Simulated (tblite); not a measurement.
A tight-binding relaxation on `C=CP(C)(=S)C=C`.

Computed with GFN2-xTB geometry optimisation, gas phase (tblite 0.8.0). Start geometry: from a force field or distance geometry. A driver script takes a list of jobs; this job's settings line and coordinates (Å) are shown.

Command:
```bash
OMP_NUM_THREADS=1 python probes_run.py task.json out
```

Input:
```
{"job": {"kind": "relax", "xc": "GFN2-xTB", "basis": "xTB"}, "charge": 0, "multiplicity": 1}
C      2.329700    -1.242300     0.220900
C      1.595800    -0.103700     0.172800
P      0.053900     0.047800    -0.644300
C     -0.268700     1.835300    -0.460900
S     -0.114700    -0.540400    -2.495800
C     -1.044400    -0.610500     0.583400
C     -2.362500    -0.756400     0.424100
H      3.281500    -1.275700     0.742200
H      1.983600    -2.147600    -0.272400
H      1.998300     0.765500     0.689500
H     -1.275000     2.077400    -0.809400
H      0.453800     2.402700    -1.031400
H     -0.194300     2.132100     0.606400
H     -0.602300    -0.923100     1.529500
H     -2.980700    -1.171800     1.220000
H     -2.861700    -0.480300    -0.486100
```

**Question.** What does the run print?

**Answer.** 
```
step      E/eV     max force
  0    -571.43892    3.160
  1    -571.54979    1.962
  2    -571.58379    0.393
  3    -571.59106    0.195
  4    -571.59721    0.212
  5    -571.60284    0.252
  6    -571.60749    0.209
  7    -571.61155    0.156
  8    -571.61537    0.155
  9    -571.61870    0.190
... (92 lines left out)
102    -571.75395    0.014
103    -571.75398    0.017
104    -571.75403    0.016
105    -571.75407    0.014
106    -571.75412    0.017
107    -571.75417    0.022
108    -571.75423    0.024
109    -571.75429    0.025
110    -571.75433    0.016
111    -571.75434    0.009
```

«max force» is the largest atomic force in eV/Å.

**Question.** From which step on does the largest force stay under 0.1 eV/Å, and how much energy is left to gain from there?

**Answer.** From step 73 (0.087 eV/Å), 9.0 meV above the end.

Summary of the converged run: energy lowered by 7.3 kcal/mol over 111 steps; largest atomic force 0.009 eV/Å at the end.

**Question.** Give the final coordinates.

**Answer.** 0.628 Å rms from the input after alignment:
```
atom  x, y, z in Å
C1     2.3496   -1.1312   -0.1175
C2     1.4838   -0.2858    0.4125
P3    -0.0585    0.1208   -0.4690
C4    -0.0538    1.9630   -0.4744
S5    -0.2835   -0.7065   -2.2036
C6    -1.3285   -0.2814    0.7746
C7    -2.3186   -1.1024    0.4728
H8     3.2712   -1.4071    0.3690
H9     2.1476   -1.5778   -1.0805
H10    1.6351    0.1866    1.3748
H11   -1.0181    2.3051   -0.8493
H12    0.7294    2.2969   -1.1545
H13    0.1224    2.3647    0.5213
H14   -1.2155    0.1703    1.7518
H15   -3.0873   -1.3752    1.1776
H16   -2.3829   -1.5310   -0.5170
```

Time: 0.75 s of wall time. Hardware: an Arm Neoverse V1 with one thread, no GPU, on a shared host.
Labels such as C1 count atoms from 1, the log's own numbers from 0.
